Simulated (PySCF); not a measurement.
PySCF input (TPSSh/def2-TZVPD):

```python
from pyscf import gto, scf, dft

mol = gto.M(
    atom='''
    C     1.60391120    0.16073343    0.18610066
    C     0.41228043   -0.75592777   -0.11930399
    C    -0.88188314   -0.28173727    0.50118615
    F    -1.31338605    0.85857434   -0.39198877
    H     1.40617566    1.16159398   -0.20643080
    H     1.73055133    0.25306476    1.26917995
    H     2.54163953   -0.20225055   -0.25993284
    H     0.36727516   -0.87762778   -1.22897383
    H     0.61502520   -1.75524129    0.29544465
    H    -1.64604341   -1.04511844    0.25071497
    ''',
    basis='def2-tzvpd',
    charge=-1,
    spin=0,
    verbose=4,
)

mf = dft.RKS(mol, xc='tpssh').density_fit(auxbasis='def2-universal-jkfit')
mf.grids.level = 3
mf.conv_tol = 1e-9
mf.max_cycle = 100
mf.max_memory = 1500
mf.kernel()
if not mf.converged:
    mf = mf.newton()
    mf.kernel(mf.make_rdm1())
mf.analyze()
```

Part of the output, from the last SCF cycle to orbital 107 of 205 (the remaining orbitals, populations, charges and dipole moment follow it):

```
Extra cycle  E= -217.806897076315  delta_E= -1.14e-12  |g|= 2.2e-06  |ddm|= 9.52e-05
converged SCF energy = -217.806897076315
**** SCF Summaries ****
Total Energy =                        -217.806897076315124
Nuclear Repulsion Energy =             119.067438175782343
One-electron Energy =                 -540.442660094612165
Two-electron Energy =                  203.568324842514699
Two-electron Coulomb Energy =          232.728407223052443
DFT Exchange-Correlation Energy =      -29.160082380537759
HOMO-LUMO gap [eV] =                     2.322795687092092
**** MO energy ****
MO #1   energy= -24.3308095467337  occ= 2
MO #2   energy= -9.92708991550114  occ= 2
MO #3   energy= -9.91760029221494  occ= 2
MO #4   energy= -9.90552343963794  occ= 2
MO #5   energy= -0.886520668428954 occ= 2
MO #6   energy= -0.561737865827702 occ= 2
MO #7   energy= -0.447607234098751 occ= 2
MO #8   energy= -0.337618473801012 occ= 2
MO #9   energy= -0.248889390189288 occ= 2
MO #10  energy= -0.238758124953874 occ= 2
MO #11  energy= -0.199026586677792 occ= 2
MO #12  energy= -0.163487529260802 occ= 2
MO #13  energy= -0.160383964068201 occ= 2
MO #14  energy= -0.14870085286714  occ= 2
MO #15  energy= -0.123490243443754 occ= 2
MO #16  energy= -0.0796940361332439 occ= 2
MO #17  energy= 0.0604171828863045 occ= 2
MO #18  energy= 0.14577835064839   occ= 0
MO #19  energy= 0.164494244486892  occ= 0
MO #20  energy= 0.183682006177194  occ= 0
MO #21  energy= 0.195879729839783  occ= 0
MO #22  energy= 0.217714994601045  occ= 0
MO #23  energy= 0.219998020372342  occ= 0
MO #24  energy= 0.240038655625886  occ= 0
MO #25  energy= 0.248464478699426  occ= 0
MO #26  energy= 0.25196086604278   occ= 0
MO #27  energy= 0.274532513994191  occ= 0
MO #28  energy= 0.281796466702521  occ= 0
MO #29  energy= 0.292341238421884  occ= 0
MO #30  energy= 0.302009882619817  occ= 0
MO #31  energy= 0.309612588286595  occ= 0
MO #32  energy= 0.319449319676136  occ= 0
MO #33  energy= 0.330712675569855  occ= 0
MO #34  energy= 0.354566504728721  occ= 0
MO #35  energy= 0.359943711620416  occ= 0
MO #36  energy= 0.375565449903039  occ= 0
MO #37  energy= 0.390560826032332  occ= 0
MO #38  energy= 0.398557250399181  occ= 0
MO #39  energy= 0.409756001639915  occ= 0
MO #40  energy= 0.415324813925822  occ= 0
MO #41  energy= 0.419634523760784  occ= 0
MO #42  energy= 0.42367569368985   occ= 0
MO #43  energy= 0.425627716508979  occ= 0
MO #44  energy= 0.441789469226602  occ= 0
MO #45  energy= 0.446307345773163  occ= 0
MO #46  energy= 0.457210948136204  occ= 0
MO #47  energy= 0.459724063897415  occ= 0
MO #48  energy= 0.465598899423478  occ= 0
MO #49  energy= 0.480045163118613  occ= 0
MO #50  energy= 0.488784585007577  occ= 0
MO #51  energy= 0.491795337526685  occ= 0
MO #52  energy= 0.516962048816112  occ= 0
MO #53  energy= 0.531743725117836  occ= 0
MO #54  energy= 0.539454992319123  occ= 0
MO #55  energy= 0.544440434873811  occ= 0
MO #56  energy= 0.551555354027263  occ= 0
MO #57  energy= 0.561204039288816  occ= 0
MO #58  energy= 0.575234571466869  occ= 0
MO #59  energy= 0.577594605246384  occ= 0
MO #60  energy= 0.586362796291771  occ= 0
MO #61  energy= 0.588164323001231  occ= 0
MO #62  energy= 0.613348623678789  occ= 0
MO #63  energy= 0.616590515820525  occ= 0
MO #64  energy= 0.622230320987405  occ= 0
MO #65  energy= 0.633743030129553  occ= 0
MO #66  energy= 0.654565148808226  occ= 0
MO #67  energy= 0.674696809585568  occ= 0
MO #68  energy= 0.711425770091587  occ= 0
MO #69  energy= 0.72175912725804   occ= 0
MO #70  energy= 0.759891183607128  occ= 0
MO #71  energy= 0.764726109740577  occ= 0
MO #72  energy= 0.786445426412089  occ= 0
MO #73  energy= 0.806438877964259  occ= 0
MO #74  energy= 0.819040312475367  occ= 0
MO #75  energy= 0.840133379061855  occ= 0
MO #76  energy= 0.845685769280945  occ= 0
MO #77  energy= 0.855233584020748  occ= 0
MO #78  energy= 0.861881633336944  occ= 0
MO #79  energy= 0.870803565374828  occ= 0
MO #80  energy= 0.877578564370437  occ= 0
MO #81  energy= 0.883314966127459  occ= 0
MO #82  energy= 0.889055082295698  occ= 0
MO #83  energy= 0.901935238254864  occ= 0
MO #84  energy= 0.910202627799031  occ= 0
MO #85  energy= 0.935625265997352  occ= 0
MO #86  energy= 0.965872216309389  occ= 0
MO #87  energy= 0.985996736655303  occ= 0
MO #88  energy= 1.0058911885009    occ= 0
MO #89  energy= 1.02646646258779   occ= 0
MO #90  energy= 1.10870044616741   occ= 0
MO #91  energy= 1.11900949900546   occ= 0
MO #92  energy= 1.13993523616492   occ= 0
MO #93  energy= 1.17613895270497   occ= 0
MO #94  energy= 1.22022679324489   occ= 0
MO #95  energy= 1.24247662408763   occ= 0
MO #96  energy= 1.29028145033315   occ= 0
MO #97  energy= 1.31639232262058   occ= 0
MO #98  energy= 1.36186080386698   occ= 0
MO #99  energy= 1.38244040543961   occ= 0
MO #100 energy= 1.39237463695395   occ= 0
MO #101 energy= 1.42262564452352   occ= 0
MO #102 energy= 1.43477068246303   occ= 0
MO #103 energy= 1.45205036313715   occ= 0
MO #104 energy= 1.51328987677766   occ= 0
MO #105 energy= 1.54251402958628   occ= 0
MO #106 energy= 1.55411380976769   occ= 0
MO #107 energy= 1.58346260955428   occ= 0
```
